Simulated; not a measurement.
Vertical ionisation energy (eV) of eight silicon and germanium compounds: PBE beside CAM-B3LYP, computed with an electronic-structure code for isolated molecules in the bases named; differences from unrounded values. The eight are the first of their class met in an unordered collection, after screening for sound electronic states; none was chosen by its value. Functionals give these values as differences of separate SCF runs (ΔSCF), EOM-CCSD as a root; each molecule has one DFT geometry for both levels.

```csv
molecule,basis,CAM-B3LYP,PBE,difference
"C3H6OSi, SMILES [SiH3][C@@H]1C=CO1",def2-SVPD,9.04,___,___
"SiFCl2Br, SMILES F[Si](Cl)(Cl)Br",def2-SVPD,11.63,10.87,-0.76
"C₂H₅ClOSi₂, SMILES O[SiH2]C#C[SiH2]Cl",def2-SVPD,10.56,9.78,-0.78
"C3H7ClSi, SMILES C[SiH2]/C=C/Cl",def2-TZVPD,9.63,9.22,-0.41
"Si(Me)(Cl)3 (CH3Cl3Si), SMILES C[Si](Cl)(Cl)Cl",def2-SVPD,11.58,___,___
"CH₆ClGeN, SMILES [Ge@H]([Cl])([NH2])[CH3]",def2-SVPD,10.17,9.69,-0.48
"3-silylpropanenitrile (C₃H₇NSi), SMILES N#CCC[SiH3]",def2-SVPD,11.32,___,___
"CH10O2Si3, SMILES [Si@@H](O)(O[SiH2][SiH3])C",def2-SVPD,9.94,9.31,-0.63
```

Question: Fill in the missing entries. (Estimate from the structure and the level; the computed values follow.)

Answer: 
- 3-silylpropanenitrile (C₃H₇NSi), SMILES N#CCC[SiH3], PBE: 10.63
- 3-silylpropanenitrile (C₃H₇NSi), SMILES N#CCC[SiH3], difference: -0.69
- C3H6OSi, SMILES [SiH3][C@@H]1C=CO1, PBE: 8.91
- C3H6OSi, SMILES [SiH3][C@@H]1C=CO1, difference: -0.13
- Si(Me)(Cl)3 (CH3Cl3Si), SMILES C[Si](Cl)(Cl)Cl, PBE: 10.70
- Si(Me)(Cl)3 (CH3Cl3Si), SMILES C[Si](Cl)(Cl)Cl, difference: -0.89

PBE lies below CAM-B3LYP in 8 and above it in 0 of the eight; the mean signed difference is -0.60 and the largest -0.89 eV.
